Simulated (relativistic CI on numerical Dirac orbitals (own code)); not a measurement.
## Inner-shell lines of Zn²²⁺

These numbers are calculated, not measured: Dirac-Coulomb-Breit CI, KLI orbitals optimised for each configuration, model QED (radiative potential, 1s self-energy scaled to tabulated hydrogen-like ionisation energies), valence Slater integrals scaled by 0.9 (own radial code, finite nucleus).

Configuration list: 1s2.2s2.2p4, 1s.2s2.2p5, 1s.2s2.2p4.3p, 1s.2s.2p6, 1s2.2s.2p5, 1s.2s.2p5.3p. Levels of other configurations are missing.

The table holds the strongest lines. The upper levels have an inner-shell vacancy. Auger decay, open to those above the ionisation limit, is not computed, and radiative decays to configurations outside the model are missing too. Absolute energies can be off by a few tenths of a per cent, so close lines can change order. LS names give the leading component, which can be well under half, for lower levels too. Brackets number the levels in order of energy.

```
  λ (Å)                     Upper                 Lower   A (s⁻¹)  gA (s⁻¹)
1.42688     1s.2s2.2p5 3P°_2 [10]  1s2.2s2.2p4 1D_2 [4]  9.94e+13  4.97e+14
1.42605     1s.2s2.2p5 1P°_1 [13]  1s2.2s2.2p4 1S_0 [5]  2.73e+14  8.20e+14
1.42544       1s.2s.2p6 3S_1 [14]  1s2.2s.2p5 3P°_0 [8]  1.37e+14  4.11e+14
1.42525     1s.2s2.2p5 3P°_2 [10]  1s2.2s2.2p4 3P_1 [3]  2.06e+14  1.03e+15
1.42513     1s.2s2.2p5 3P°_1 [11]  1s2.2s2.2p4 1D_2 [4]  1.75e+14  5.25e+14
1.42499       1s.2s.2p6 1S_0 [15]  1s2.2s.2p5 1P°_1 [9]  9.78e+14  9.78e+14
1.42351     1s.2s2.2p5 3P°_1 [11]  1s2.2s2.2p4 3P_1 [3]  1.40e+14  4.20e+14
1.42342       1s.2s.2p6 3S_1 [14]  1s2.2s.2p5 3P°_1 [7]  3.68e+14  1.10e+15
1.42216     1s.2s2.2p5 3P°_1 [11]  1s2.2s2.2p4 3P_0 [2]  2.69e+14  8.06e+14
 1.4216     1s.2s2.2p5 3P°_2 [10]  1s2.2s2.2p4 3P_2 [1]  5.09e+14  2.55e+15
 1.4213       1s.2s.2p6 3S_1 [14]  1s2.2s.2p5 3P°_2 [6]  6.70e+14  2.01e+15
1.42076     1s.2s2.2p5 1P°_1 [13]  1s2.2s2.2p4 1D_2 [4]  1.04e+15  3.13e+15
1.42033     1s.2s2.2p5 3P°_0 [12]  1s2.2s2.2p4 3P_1 [3]  8.06e+14  8.06e+14
1.41986     1s.2s2.2p5 3P°_1 [11]  1s2.2s2.2p4 3P_2 [1]  4.91e+14  1.47e+15
1.24708    1s.2s.2p5.3p 3D_3 [62]  1s2.2s.2p5 3P°_2 [6]  5.76e+13  4.03e+14
1.24471  1s.2s2.2p4.3p 3D°_3 [19]  1s2.2s2.2p4 3P_2 [1]  6.53e+13  4.57e+14
1.24336  1s.2s2.2p4.3p 3P°_2 [23]  1s2.2s2.2p4 3P_2 [1]  1.41e+14  7.05e+14
1.24286  1s.2s2.2p4.3p 5D°_3 [27]  1s2.2s2.2p4 3P_2 [1]  7.01e+13  4.90e+14
1.24227  1s.2s2.2p4.3p 3D°_3 [49]  1s2.2s2.2p4 1D_2 [4]  7.83e+13  5.48e+14
1.24219  1s.2s2.2p4.3p 1P°_1 [57]  1s2.2s2.2p4 1S_0 [5]  1.50e+14  4.50e+14
```

Run time: the calculation behind this took 0.31 s on one thread (processor not recorded).
